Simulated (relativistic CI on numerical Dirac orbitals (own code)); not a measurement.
## What each ingredient does to the levels of Rn82+

Base calculation: Dirac-Coulomb-Breit CI, orbitals from a KLI potential per configuration, model QED, unscaled Slater integrals.

Configuration list (outside the closed core 1s2): 2s², 2s2p, 2p², 2p3s, 2p3p, 2s3s, 2s3p, 2s3d, 2s4s, 2s4p, 2s4d, 2s4f, 3s², 3s3p, 3p². Levels of other configurations are missing.

Variants: (1) only the first 3 configurations. Shifts of the energy above 2s² ¹S0, in eV, for the lowest level and the first level of each name with at least 55 % of one term (blank where a level changes its place among those of its configuration and J or its character, or is not in the variant):

```csv
Level,Base,Δ(1)
2s² ¹S0,0.0,0.0
2s2p ³P°0,229.6,+0.1
2s2p ³P°1,268.4,+0.1
2p² ³P0,633.3,+0.5
2s2p ³P°2,3208.0,-0.2
2s2p ¹P°1,3319.3,0.0
2p² ³P1,3556.8,-0.1
2p² ¹D2,3574.3,+0.2
2p² ³P2,6553.0,0.0
2p² ¹S0,6636.9,+0.1
2s3s ³S1,15694.9,
2s3s ¹S0,15740.0,
2s3p ³P°1,15798.3,
2s3p ³P°0,15799.7,
```

At this charge energies of transitions that change n are usually good to better than 1 %, and those within a shell (Δn = 0) to a few per cent.

Ionisation energy from the two ground configurations alone: base 27484.1 eV. The NIST ASD value (theoretical) is 27490 eV.

LS names give the leading component of a level, which can be under half, so a name can repeat, a term be missing and a line seem to break the LS rules.

Time and hardware: of two timed runs behind this, the shorter took 0.08 s of wall time and the longer 0.83 s, on one thread (processor not recorded).
